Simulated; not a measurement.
Values are calculated unless marked as measured or tabulated.
Initial-state core-level shifts of the hassium ion Hs+ when its valence configuration changes from [Rn] 5f14 6d5 7s2. Level of theory: scalar-relativistic Kohn-Sham, PBEsol, spin-polarised, spherical densities, finite nucleus; open shells are filled with parallel spins first (spin-orbit coupling, left out, can overturn this in heavy ions); Fermi nuclear charge, rms radius 5.97 fm (estimated from 0.836 A^(1/3) + 0.57 fm) (a radial shooting solver on a logarithmic mesh with Libxc functionals). Shifts are changes of the shell-averaged eigenvalues in eV (positive: less bound); the change of the density at the nucleus, which sets a Mossbauer isomer shift, is in e/bohr^3, on a base of 2.816e+07.

valence	1s	3p	4p	4f	density at nucleus
5f14 6d3 7s2 7p2	-8.119	-8.221	-8.185	-8.183	+506
5f14 6d5 7p2	-3.855	-3.813	-3.824	-3.823	-2248
5f14 6d4 7s2 7p1	-4.051	-4.101	-4.086	-4.084	+248
5f14 6d4.5 7s2 7p0.5	-2.024	-2.048	-2.041	-2.041	+123
5f14 6d6 7s1	+1.723	+1.790	+1.779	+1.778	-1140
5f14 6d5 7s1 7p1	-1.857	-1.843	-1.848	-1.848	-1010
5f14 6d3.5 7s2 7p1.5	-6.083	-6.158	-6.133	-6.131	+375
5f14 6d5 7s1.5 7p0.5	-0.965	-0.958	-0.960	-0.960	-486
5f13 6d5 7s2 7p1	-11.713	-12.850	-12.556	-12.638	+850

Timing: 10 timed runs behind this needed 0.45 to 0.49 s of wall time each (median 0.47 s), on one thread (processor not recorded).
